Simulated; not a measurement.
Values are calculated unless marked as measured or tabulated.
Effect of the nuclear size on the seaborgium ion Sg6+, [Rn] 5f14. Level of theory: Dirac Kohn-Sham, PBE, spin-unpolarised, spherical densities, finite nucleus; Fermi nuclear charge, rms radius 5.97 fm (a radial shooting solver on a logarithmic mesh with Libxc functionals). The rms radius is varied about that value; shifts are against it.

rms radius (fm),total energy shift (eV),density at nucleus (e/bohr^3),1s1/2 shift (meV),2s1/2 shift (meV),5p1/2 shift (meV),6s1/2 shift (meV),6p1/2 shift (meV),5f7/2 shift (meV),7s1/2 (empty) shift (meV)
4.9881,-448,2.369e+07,-164000,-32600,-83.5,-140,-14.3,13.4,-31.7
5.7041,-122,2.128e+07,-44700,-8850,-22.8,-38.0,-3.89,3.63,-8.62
5.9666,0,2.052e+07,0.000,0.000,0.000,0.000,0.000,0.000,0.000
6.5573,278,1.902e+07,102000,20200,52.2,86.7,8.91,-8.29,19.6
6.8377,412,1.839e+07,151000,29900,77.4,128,13.2,-12.3,29.1

Slopes of the eigenvalues against <r^2> in GHz/fm^2, as finite differences over the two radii next to the reference (eigenvalue slopes, not the field-shift constants of lines): 1s1/2 3390000, 2s1/2 671000, 5p1/2 1730, 6s1/2 2880, 6p1/2 296, 5f7/2 -276, 7s1/2 (empty) 653.

Cost: 5 timed runs behind this took 0.19 s of wall time each, on one thread (processor not recorded).
